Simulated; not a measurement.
Calculated with an electronic-structure code (gas phase, PBE0-D4/def2-TZVP geometries, no zero-point term in ΔE). CBS: MP2 limit from def2 TZ/QZ plus the TZ coupled-cluster correction, frozen cores. DFT in def2-TZVPP. B3LYP here is the variant with VWN-RPA as its local correlation; programs differ in this. def2 core potentials past Kr. For In outer-core shells are correlated without core-valence functions, which leaves a few kJ/mol of doubt a bond. Each species was taken in one conformer, which may not be the lowest.

Reaction (substitution at a C–C bond): `CC[C@@H](C)[C@H](C)CC` + `[OH][InH2]` → `CC[O][InH2]` + `CCC(C)CC`

`CC[C@@H](C)[C@H](C)CC`:

Cartesian coordinates in Å:
```
C 0.902 0.827 2.489
C 0.214 1.584 1.366
C -0.636 0.725 0.430
C -1.322 1.614 -0.600
C 0.138 -0.448 -0.197
C 1.322 0.002 -1.045
C -0.791 -1.377 -0.977
C -0.189 -2.738 -1.288
H 1.673 0.149 2.117
H 1.384 1.515 3.187
H 0.184 0.228 3.058
H 0.960 2.134 0.781
H -0.439 2.350 1.799
H -1.423 0.267 1.047
H -2.006 1.053 -1.239
H -0.594 2.114 -1.244
H -1.903 2.394 -0.102
H 0.536 -1.039 0.638
H 1.891 -0.854 -1.412
H 0.993 0.574 -1.917
H 2.014 0.628 -0.477
H -1.710 -1.520 -0.396
H -1.095 -0.895 -1.913
H -0.910 -3.380 -1.798
H 0.120 -3.249 -0.372
H 0.688 -2.658 -1.934
```

`[OH][InH2]`:

Cartesian coordinates in Å:
```
O 0.697 0.096 1.208
In -0.096 0.049 -0.618
H 0.102 -0.221 1.890
H -1.704 -0.543 -0.689
H 1.002 0.620 -1.791
```

`CC[O][InH2]`:

Z-matrix (Å, degrees):
```
C
C 1 1.514
H 1 1.095 2 111.3
H 1 1.094 2 110.5 3 119.7
H 1 1.094 2 111.4 3 -120.6
O 2 1.397 1 115.5 3 59.8
H 2 1.100 1 108.9 3 -177.7
H 2 1.100 1 108.9 3 -62.4
In 6 1.986 2 131.2 1 3.0
H 9 1.707 6 107.5 2 -179.7
H 9 1.710 6 118.9 2 0.4
```

`CCC(C)CC`:

Cartesian coordinates in Å:
```
C 0.713 -0.515 2.108
C 1.287 0.234 0.915
C 0.315 0.479 -0.242
C -0.850 1.367 0.176
C -0.157 -0.829 -0.874
C -0.901 -0.653 -2.187
H 0.365 -1.513 1.832
H 1.470 -0.638 2.886
H -0.129 0.019 2.556
H 2.152 -0.318 0.529
H 1.673 1.203 1.254
H 0.882 1.021 -1.011
H -1.453 1.672 -0.682
H -0.493 2.278 0.666
H -1.514 0.852 0.876
H -0.796 -1.367 -0.165
H 0.717 -1.470 -1.041
H -1.835 -0.102 -2.055
H -0.293 -0.104 -2.913
H -1.153 -1.619 -2.630
```

Question: Is it downhill or uphill in electronic energy at CCSD(T)/CBS, and by how much? (Best estimate.)

Answer: Computed: Uphill: ΔE = +12.8 kcal/mol.

Question: What do these levels give: PBE-D4, B2PLYP, PBE0, B3LYP, MP2/def2-TZVPP, SCS-MP2/def2-TZVPP? (Best estimate.)

Answer: The calculation gave: PBE-D4 10.8, B2PLYP 10.3, PBE0 10.3, B3LYP 8.1, MP2/def2-TZVPP 14.6, SCS-MP2/def2-TZVPP 12.8 kcal/mol.

Largest T1 diagnostic among the species: 0.017.

From PBE to PBE0 (25 % exact exchange), in def2-TZVPP and without D4, ΔE moves by +0.9 kcal/mol. In def2-TZVPP, CCSD(T) changes the Hartree–Fock value by +5.4 kcal/mol (the triples alone add +0.5 kcal/mol) and MP2 changes it by +7.3 kcal/mol.

Wall times of runs on species here (5 to 26 atoms): PBE0-D4/def2-TZVPP single point (4 runs), 0.96 to 4.4 s each on 2 to 6 threads, plus one NVIDIA H100 GPU for 2 of the runs; PBE-D4/def2-TZVPP single point (4 runs), 1 to 4.1 s each on 2 to 6 threads, plus one NVIDIA H100 GPU for 2 of the runs; PBE0-D4/def2-TZVP relaxation (4 runs), 7.5 to 29 s each on 2 to 6 threads, plus one NVIDIA H100 GPU for 2 of the runs; CCSD(T)/def2-TZVPP single point (4 runs), 9 to 32 s each on 2 to 6 threads, plus one NVIDIA H100 GPU for 3 of the runs; PBE0-D4/def2-TZVP vibrational analysis (2 runs), 24 s to 5.3 min each on 2 threads. The processor was AMD EPYC 7R13 (where recorded). Some hosts and some GPUs were shared, so the times are rough. The program was a development build.
